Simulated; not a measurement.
One change: `N/C=C\[SiH2]I` becomes `N/C=C/CS`.

PBE0-D4/def2-TZVP geometries, multiplicity 1. Each molecule was computed in one conformer, which needn't be the lowest.

Elements past krypton have def2 core potentials.  Spin–orbit coupling is left out; it splits and shifts lone-pair levels of the heavy atoms by tenths of an eV.

```json
{"property": "HOMO–LUMO gap (PBE/def2-TZVPP) / eV", "`N/C=C\\[SiH2]I`": "3.85"}
{"property": "LUMO energy (PBE/def2-TZVPP) / eV", "`N/C=C\\[SiH2]I`": "-1.56"}
{"property": "HOMO–LUMO gap (B3LYP/def2-TZVPP) / eV", "`N/C=C\\[SiH2]I`": "5.36"}
{"property": "HOMO energy (PBE0/def2-TZVPP) / eV", "`N/C=C\\[SiH2]I`": "-6.50"}
{"property": "HOMO energy (PBE/def2-TZVPP) / eV", "`N/C=C\\[SiH2]I`": "-5.41"}
{"property": "LUMO energy (ωB97M-V/def2-TZVPP) / eV", "`N/C=C\\[SiH2]I`": "1.10"}
```

(1) What does the change do to each property? (Best estimate.)

Answers

(1) The program gave:
```json
{"property": "HOMO–LUMO gap (PBE/def2-TZVPP) / eV", "`N/C=C/CS`": "4.50", "shift": "0.65"}
{"property": "LUMO energy (PBE/def2-TZVPP) / eV", "`N/C=C/CS`": "-0.39", "shift": "1.17"}
{"property": "HOMO–LUMO gap (B3LYP/def2-TZVPP) / eV", "`N/C=C/CS`": "6.10", "shift": "0.74"}
{"property": "HOMO energy (PBE0/def2-TZVPP) / eV", "`N/C=C/CS`": "-5.99", "shift": "0.51"}
{"property": "HOMO energy (PBE/def2-TZVPP) / eV", "`N/C=C/CS`": "-4.89", "shift": "0.52"}
{"property": "LUMO energy (ωB97M-V/def2-TZVPP) / eV", "`N/C=C/CS`": "2.42", "shift": "1.32"}
```

With PBE0 the HOMO rises by 0.51 eV and the LUMO rises by 1.29 eV, so the gap widens by about 0.78 eV. PBE moves the HOMO by 0.52 eV and ωB97M-V by 0.49 eV.

B3LYP here is the variant with VWN-RPA as its local correlation; programs differ in this.

Positive LUMOs are unbound, so they and the gaps depend on the basis.

Wall times of runs on species here (11 to 12 atoms): PBE0-D4/def2-TZVPP single point (2 runs), 2.8 to 4.7 s each; wB97M-V/def2-TZVPP single point (2 runs), 11 to 17 s each; PBE0-D4/def2-TZVP relaxation (2 runs), 23 to 45 s each. They ran on 4 threads of Arm Neoverse V1 or Arm Neoverse V2. The hosts were shared, so the times are rough. The program was a development build.
